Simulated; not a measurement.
C₃H₉Ga⁺, that is GaH2(nPr) with one electron fewer. Total charge 1; doublet. Geometry PBE0-D4/def2-SVP, that of the neutral singlet; atoms count from 1.

```xyz
13

Ga    1.1285   -0.9438   -1.8988
H     2.6896   -1.1651   -1.8641
H     0.2613   -1.8300   -2.8736
C     0.2610    0.3676   -0.6979
C    -0.2307   -0.2714    0.6067
C    -0.9096    0.7198    1.5436
H    -0.5917    0.8291   -1.2261
H     0.9719    1.1799   -0.4685
H     0.6152   -0.7434    1.1389
H    -0.9354   -1.0928    0.3830
H    -1.7877    1.1797    1.0622
H    -1.2505    0.2359    2.4727
H    -0.2218    1.5346    1.8219
```

Problem. Estimate the Mulliken populations from the PBE0/def2-TZVP orbitals of the program.

Solution. 
| atom | charge (e) | spin (α − β) |
| --- | --- | --- |
| Ga1 | 0.43 | 0.17 |
| H2 | 0.06 | 0.08 |
| H3 | 0.06 | 0.08 |
| C4 | -0.21 | 0.49 |
| C5 | -0.26 | 0.02 |
| C6 | -0.37 | 0.10 |
| H7 | 0.21 | 0.01 |
| H8 | 0.21 | 0.01 |
| H9 | 0.17 | 0.01 |
| H10 | 0.17 | 0.01 |
| H11 | 0.16 | 0.00 |
| H12 | 0.20 | 0.02 |
| H13 | 0.16 | 0.00 |
Mulliken values and Mayer orders depend strongly on the basis.

Problem. Where does the spin sit?

Solution. Summed by element: Ga 0.17, H 0.22, C 0.61, of 1 unpaired in all. Largest on single atoms: C4 0.49, Ga1 0.17, C6 0.10.

Problem. And the Mayer bond orders between bonded heavy atoms (over 0.3)?

Solution. Ga1–C4 0.62 (1.98 Å); C4–C5 1.05 (1.53 Å); C5–C6 0.94 (1.52 Å).
